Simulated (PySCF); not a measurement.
**$^{29}$Si chemical shifts**

PySCF calculation with shieldings: GIAO PBE0/pcSseg-1 and GFN2-xTB geometry; relativity neglected, one computed conformer, gas phase, averaged over atoms made equivalent by symmetry, fast rotation or ring inversion.

Shieldings were converted by a linear fit to measured shifts: $^{29}$Si: δ = 279.94 − 0.822σ (rms 8.9 ppm, 72 shifts, 25.8 ppm with the 6 outliers that the fit left out vs TMS, solution or neat liquid). A few per cent of atoms miss by over 2 rms, more outside the fitted compound classes.

Q: Give the $^{29}$Si shifts of `N[Si@@]1(F)CCN[SiH2]1`, `FC/C=C\[SiH2][C@H]([SiH3])C[SiH3]`, `C=NN[Si@@H](F)[SiH2]C`, `C#C[C@@H]1CCO[Si@H]1P`, `CN1C[Si@@](N)(F)[SiH2]1`, `C=NC[SiH2]N[SiH2]F`, `[SiH3]C[Si@H](O[SiH3])[SiH2][SiH3]`, `CC(=O)C#C[Si@@H](C)P`.

A: 
| compound | environment | δ (ppm) |
| --- | --- | --- |
| [NH2:1][Si@@:2]1([F:3])[CH2:4][CH2:5][NH:6][SiH2:7]1 | Si2: silicon bonded to C, F, N, Si, in a 5-membered ring | 28.5 |
| [NH2:1][Si@@:2]1([F:3])[CH2:4][CH2:5][NH:6][SiH2:7]1 | Si7: silicon bonded to N, Si, 2 H, in a 5-membered ring | -73.5 |
| [F:1][CH2:2]/[CH:3]=[CH:4]\[SiH2:5][C@H:6]([SiH3:7])[CH2:8][SiH3:9] | Si5: silicon bonded to 2 C, 2 H | -56.2 |
| [F:1][CH2:2]/[CH:3]=[CH:4]\[SiH2:5][C@H:6]([SiH3:7])[CH2:8][SiH3:9] | Si7: silicon bonded to C, 3 H | -57.5 |
| [F:1][CH2:2]/[CH:3]=[CH:4]\[SiH2:5][C@H:6]([SiH3:7])[CH2:8][SiH3:9] | Si9: silicon bonded to C, 3 H | -65.3 |
| [CH2:1]=[N:2][NH:3][Si@@H:4]([F:5])[SiH2:6][CH3:7] | Si4: silicon bonded to F, N, Si, H | 0.9 |
| [CH2:1]=[N:2][NH:3][Si@@H:4]([F:5])[SiH2:6][CH3:7] | Si6: silicon bonded to C, Si, 2 H | -74.9 |
| C#C[C@@H]1CCO[Si@H]1P | silicon bonded to C, O, P, H, in a 5-membered ring | 19.8 |
| [CH3:1][N:2]1[CH2:3][Si@@:4]([NH2:5])([F:6])[SiH2:7]1 | Si4: silicon bonded to C, F, N, Si, in a 4-membered ring | 7.2 |
| [CH3:1][N:2]1[CH2:3][Si@@:4]([NH2:5])([F:6])[SiH2:7]1 | Si7: silicon bonded to N, Si, 2 H, in a 4-membered ring | -21.9 |
| [CH2:1]=[N:2][CH2:3][SiH2:4][NH:5][SiH2:6][F:7] | Si6: silicon bonded to F, N, 2 H | -21.4 |
| [CH2:1]=[N:2][CH2:3][SiH2:4][NH:5][SiH2:6][F:7] | Si4: silicon bonded to C, N, 2 H | -35.8 |
| [SiH3:1][CH2:2][Si@H:3]([O:4][SiH3:5])[SiH2:6][SiH3:7] | Si3: silicon bonded to C, O, Si, H | -8.0 |
| [SiH3:1][CH2:2][Si@H:3]([O:4][SiH3:5])[SiH2:6][SiH3:7] | Si5: silicon bonded to O, 3 H | -44.7 |
| [SiH3:1][CH2:2][Si@H:3]([O:4][SiH3:5])[SiH2:6][SiH3:7] | Si1: silicon bonded to C, 3 H | -73.7 |
| [SiH3:1][CH2:2][Si@H:3]([O:4][SiH3:5])[SiH2:6][SiH3:7] | Si7: silicon bonded to Si, 3 H | -105.3 |
| [SiH3:1][CH2:2][Si@H:3]([O:4][SiH3:5])[SiH2:6][SiH3:7] | Si6: silicon bonded to 2 Si, 2 H | -118.5 |
| CC(=O)C#C[Si@@H](C)P | silicon bonded to 2 C, P, H | -42.7 |

Run times: 8 timed runs behind this (PBE0/pcSseg-1 NMR shielding; inputs of 16 to 24 atoms) took 34 s to 2.4 min of wall time each (median 71 s), on one thread of Arm Neoverse N1 or Arm Neoverse V1. The hosts were shared with other jobs.
